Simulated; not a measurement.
BGaGeH₆O (`O[BH][GaH][GeH3]`). Total charge 0; spin multiplicity 1.

Cartesian coordinates in Å:
```
O -2.4277 1.1869 -0.0476
B -1.5685 0.6370 0.8420
Ga -0.2725 -0.8845 0.1999
Ge 1.9551 -0.4311 -0.7324
H -2.9722 1.8894 0.3210
H -1.5573 1.0605 1.9741
H -0.6146 -2.4214 0.3199
H 2.3161 1.0666 -0.8047
H 2.0778 -0.9870 -2.1674
H 3.0638 -1.1164 0.0951
```

Task: List the harmonic frequencies (cm⁻¹, unscaled) at PBE0-D4/def2-TZVP. (Estimate.)

Result: The calculation gave: 30, 51, 99, 186, 242, 343, 382, 415, 512, 534, 624, 790, 876, 881, 887, 981, 1180, 1340, 1921, 2112, 2119, 2125, 2511, 3838.

Task: Is this a minimum?

Result: Yes, all 24 modes are real.

Task: Give the ideal-gas thermochemistry at 298.15 K and 1 bar (rigid rotor, harmonic oscillator; point group C1, symmetry number 1).

Result: Zero-point energy 149.4 kJ/mol; H(298) − E = 173.5 kJ/mol; entropy 391.1 J/(mol·K), of which translation 173.3, rotation 118.6, vibration 99.2; G(298) − E = 56.9 kJ/mol. Modes under 100 cm⁻¹ are hindered rotations or soft bends, so the harmonic entropy is rough.

Task: Rotational constants (cm⁻¹)?

Result: 0.2037, 0.03569, 0.03171.

Wall times of runs on this molecule (10 atoms): PBE0-D4/def2-TZVP vibrational analysis, 60 s; PBE0-D4/def2-TZVP relaxation, 62 s. They ran on 4 threads of AMD EPYC 9B45. The hosts were shared, so the times are rough. The program was a development build.
